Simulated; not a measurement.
All-electron atom: Pb IV in [Xe] 4f14 5d10 6s1 (the NIST ground configuration). Method: scalar-relativistic Kohn-Sham, PBEsol, spin-polarised, spherical densities, point nucleus; open shells are filled with parallel spins first (spin-orbit coupling, left out, can overturn this in heavy ions); computed with a radial shooting solver on a logarithmic mesh with Libxc functionals.

Normalised radial functions P(r) = r R(r), r in bohr:

r,5d down,6p up
0.001517,0.0000,0.0021
0.002056,0.0001,0.0034
0.002764,0.0002,0.0055
0.003745,0.0004,0.0089
0.005076,0.0009,0.0144
0.006825,0.0019,0.0227
0.009249,0.0041,0.0352
0.01254,0.0090,0.0527
0.01685,0.0188,0.0744
0.02284,0.0385,0.0979
0.03071,0.0736,0.1136
0.04162,0.1333,0.1068
0.0564,0.2178,0.0587
0.07583,0.3049,-0.0311
0.1028,0.3430,-0.1308
0.1393,0.2439,-0.1538
0.1873,-0.0260,-0.0372
0.2538,-0.3689,0.1603
0.344,-0.5000,0.2223
0.4625,-0.2193,0.0211
0.6268,0.3702,-0.2835
0.8494,0.8746,-0.3428
1.142,0.9901,-0.0356
1.548,0.7543,0.4349
2.098,0.4042,0.7201
2.82,0.1515,0.6511
3.822,0.0338,0.3616
5.18,0.0038,0.1136
6.964,0.0002,0.0183

5d down: eigenvalue -49.251 eV, 2 radial nodes at r = 0.183, 0.523 bohr, <r> = 1.27 bohr, 90 % of the charge inside 1.91 bohr. 6p up (empty): eigenvalue -26.496 eV, 4 radial nodes at r = 0.0692, 0.199, 0.472, 1.17 bohr, <r> = 2.56 bohr, 90 % of the charge inside 3.68 bohr.

Cost: the run behind this took 0.42 s of wall time on one thread (processor not recorded).
